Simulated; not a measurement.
Someone proposes this structure and relaxes it. [TaF5]+ (intended: bonds Ta1–F2, Ta1–F3, Ta1–F4, Ta1–F5, Ta1–F6), positions of Ta1 and F4 exchanged.

```xyz
6

Ta     0.1220     1.6002     0.8577
F      1.1908    -0.7045     1.1450
F     -1.1908     0.7045    -1.1450
F      0.0000     0.0000     0.0000
F      1.1139    -0.3749    -1.3892
F     -1.2359    -1.2253     0.5315
```
Charge +1, spin multiplicity 2.

Calculation: PBE0/def2-TZVP with def2 ECPs, unrestricted.

After 23 energy evaluations the energy has fallen by 1934.9 kJ/mol and the intended bonds are there. Against the start: Newly counted as bonds: Ta1–F5 (3.15 → 1.80 Å), Ta1–F6 (3.15 → 2.49 Å). The end point (Cs): minimum.

Final geometry:
```xyz
6

Ta     0.2599     0.1354    -0.1869
F      0.9385     0.1751     1.4860
F     -1.0521     1.3527    -0.4279
F     -0.1453    -1.5264    -0.7880
F      1.6049     0.6878    -1.2459
F     -1.6059    -0.8247     1.1627
```

At the end point <S²> = 0.75. Spin–orbit coupling is left out, which matters for heavy atoms. The multiplicity was held at 2; other spin states were not compared, and one may lie lower. Bonds are judged by distance (1.2 times the sum of covalent radii, 1.32 for bridging hydrogen, 1.5 where pieces are held stiffly; atoms across a flat four-ring of two O, N, S or halogen bridges, and doubly bridged s-block atoms, are not joined).
